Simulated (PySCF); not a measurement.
# Core-level binding energies of (H2Al-mu-NHMe)2

Species: (H2Al-mu-NHMe)2, C2H12Al2N2.
Z-matrix (Å and degrees, PBE0-D3(BJ)/def2-SVP geometry), rows numbered from 1:
```
Al
H   1  1.5977
H   1  1.5971  2  123.34
N   1  1.9707  2  110.42  3  -131.89
C   4  1.4688  1  118.26  2   125.92
Al  4  1.9718  1   91.21  2  -110.77
H   6  1.5972  4  110.13  1   110.61
H   6  1.5973  4  109.24  1  -110.70
N   1  1.9706  2  109.34  3   131.96
C   9  1.4691  1  118.13  2   -11.48
H   4  1.0223  1  109.54  2     0.34
H   5  1.1018  4  111.89  1   -65.84
H   5  1.1019  4  111.92  1   172.42
H   5  1.0995  4  109.54  1    53.25
H   9  1.0219  1  109.40  2  -136.82
H  10  1.1018  9  111.88  1   -64.72
H  10  1.1020  9  111.89  1   173.53
H  10  1.0995  9  109.57  1    54.41
```

Computed with delta-SCF UKS SCAN, pcX-2 on the ionised atom, pcseg-1 elsewhere, spin-free X2C (PySCF 2.14.0). Vertical ΔSCF values, vacuum level as zero.

Problem. List the computed XPS lines with their assignment.

Solution. 
```tsv
atom(s)	bonded to	level	binding energy (eV)	count
Al1/Al6	2 N and 2 H	Al 1s	1565.97	2
N4/N9	C, H and 2 Al	N 1s	404.99	2
C5/C10	N and 3 H	C 1s	291.88	2
```

Problem. Which effective nuclear charge Zeff reproduces each element's mean 1s value in the hydrogen-like formula E = 13.606 eV × Zeff²?

Solution. C (Z = 6): mean 291.9 eV, Zeff = 4.63, Z − Zeff = 1.37; N (Z = 7): mean 405.0 eV, Zeff = 5.46, Z − Zeff = 1.54; Al (Z = 13): mean 1566.0 eV, Zeff = 10.73, Z − Zeff = 2.27. Means run over the listed sites, weighted by atom count.

Problem. Give the binding energy of C 1s of C5/C10 in hartree and in kJ/mol.

Solution. 291.88 eV = 10.7264 Eh = 28162 kJ/mol.

The first atom of each set that the bonding makes equivalent was ionised and stands for the set. One conformer (not necessarily the lowest) at the PBE0-D3(BJ)/def2-SVP geometry, without solvent, vibrations or thermal averaging.

The PySCF run behind this (18 atoms in its input) needed 40 s of wall time on one thread of Arm Neoverse V1, with a peak memory of 0.65 GiB. The host was shared with other jobs.
